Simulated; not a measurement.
# Energy profile

The step: C₂H₈BN ([CH3][B]([CH3])[NH2]) + H₂ → C₂H₇B ([CH3][BH][CH3]) + NH₃ (still joined by a long B–N bond); bonds formed: B1–H6, N2–H5; bonds broken: H5–H6; bonds weakened to dative contacts: B1–N2 (atoms numbered as in the saddle structure below).

| atom | x (Å) | y (Å) | z (Å) |
| --- | --- | --- | --- |
| B1 | -0.1185 | 0.1510 | 0.0087 |
| N2 | 1.1397 | 0.8087 | 0.7109 |
| C3 | -0.8412 | -0.9437 | 0.9037 |
| C4 | 0.0770 | -0.0810 | -1.5500 |
| H5 | -0.0264 | 1.4693 | 0.5067 |
| H6 | -0.9251 | 1.2878 | 0.1066 |
| H7 | 1.3855 | 0.4862 | 1.6326 |
| H8 | 1.9441 | 1.0110 | 0.1399 |
| H9 | -0.2398 | -1.8611 | 0.9041 |
| H10 | -1.8291 | -1.2094 | 0.5176 |
| H11 | -0.9700 | -0.6414 | 1.9482 |
| H12 | 0.7371 | -0.9434 | -1.7044 |
| H13 | 0.5319 | 0.7706 | -2.0668 |
| H14 | -0.8651 | -0.3045 | -2.0578 |

Electronic energies by CCSD(T) at an estimated basis limit (MP2 extrapolated from triple and quadruple zeta, plus CCSD(T) − MP2 in triple zeta), on PBE0-D4/def2-TZVP structures; C₂H₁₀BN, closed shell; no counterpoise correction. Computed with an electronic-structure code (basis: def2-TZVPP and def2-QZVPP); correlated methods freeze the cores. Extrapolation: Hartree–Fock as exp(−7.88 √X), correlation as X^−2.97.

Task: Give the profile in kcal/mol, counted from the separated reactants. (An estimate is asked for; the value comes from the calculation.)

Result: By the calculation:
```tsv
point	kcal/mol
separated: C₂H₈BN (linked as [CH3][B]([CH3])[NH2]; B1, N2, C3, C4, H7, H8, H9, H10, H11, H12, H13, H14; singlet) + H₂ (H5, H6; singlet)	0.00
start structure	-0.57
saddle	42.87
end structure	6.20
separated: C₂H₇B (linked as [CH3][BH][CH3]; B1, C3, C4, H6, H9, H10, H11, H12, H13, H14; singlet) + NH₃ (N2, H5, H7, H8; singlet)	27.42
```

No T1 diagnostic of these runs exceeds 0.011.

For scale, one of the runs: CCSD(T)/def2-TZVPP, 264 basis functions, launched by `dft run in.yaml --threads 4 --pin off --events-out ev --progress --plain --max-ram 9574MiB`. Time: 2.8 min of wall clock on 4 CPU threads of an Intel Xeon; the host was shared. Peak host memory: 6.8 GiB.
